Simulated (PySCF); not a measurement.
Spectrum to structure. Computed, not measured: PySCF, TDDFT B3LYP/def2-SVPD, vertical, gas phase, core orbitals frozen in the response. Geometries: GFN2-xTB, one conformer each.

```tsv
state	ν̃ (cm⁻¹)	f	main configurations (H = HOMO, L = LUMO)
S1	34110	0.0018	H-1→L (92%)
S2	40540	0.176	H→L (93%)
S3	45280	0.0007	H-1→L+1 (73%), H-3→L (16%)
S4	46140	0.0021	H→L+2 (90%)
S5	46290	0.0006	H-3→L (57%), H-1→L+1 (18%), H→L+3 (12%)
S6	46800	0.056	H→L+1 (68%), H-2→L (20%)
S7	46920	0.0003	H→L+3 (63%), H-3→L (17%), H→L+4 (14%)
S8	48010	0.053	H-1→L+2 (78%), H-2→L (13%)
```

Orbital energies (eV): HOMO-3 -8.45, HOMO-2 -8.30, HOMO-1 -7.04, HOMO -6.75, LUMO -1.52, LUMO+1 -0.32, LUMO+2 -0.21.

Task: Which structure fits? All have the formula C5H7NOSi.
A. `C#CC(=C)NC(=O)[SiH3]`
B. `C1(=CC[SiH2]OC1)C#N`
C. `N#C[C@@H]1C=C[SiH2]OC1`

Result: A. Its S1, at 4.23 eV, is the lowest among the candidates; the nearest of the others has S1 at 5.51 eV. S1 is HOMO-1→LUMO (92%). Löwdin shares by element: HOMO carbon 60% or more, nitrogen 14% (atoms not listed hold the other 26%); LUMO carbon 49% or more, oxygen 13% (atoms not listed hold the other 38%). At the same level the other candidates give, for their lowest levels:
- `N#CC1=CC[SiH2]OC1`: 5.51 eV (f 0.159); 5.65 eV (f 0.143); 6.00 eV (f 0.060); 6.47 eV (f 0.014); 6.52 eV (f 0.004); T1 3.56 eV; HOMO -7.52, LUMO -1.73 eV
- `N#C[C@@H]1C=C[SiH2]OC1`: 5.93 eV (f 0.006); 6.31 eV (f 0.028); 6.63 eV (f 0.170); 6.93 eV (f 0.008); 6.99 eV (f 0.002); T1 4.29 eV; HOMO -8.08, LUMO -1.24 eV

Shape of the structure used: `[CH:1]#[C:2][C:3](=[CH2:4])[NH:5][C:6](=[O:7])[SiH3:8]`: C2–C3–N5–C6 180°, C3–N5–C6–O7 0°.
Triplets come from the Tamm–Dancoff approximation.

Timing: 3 timed runs behind this (TDDFT B3LYP/def2-SVPD; inputs of 15 atoms) took 84 to 99 s of wall time each, on one thread of Arm Neoverse N1 or Intel Xeon at 2.5 GHz. The hosts were shared with other jobs, which can slow a run.
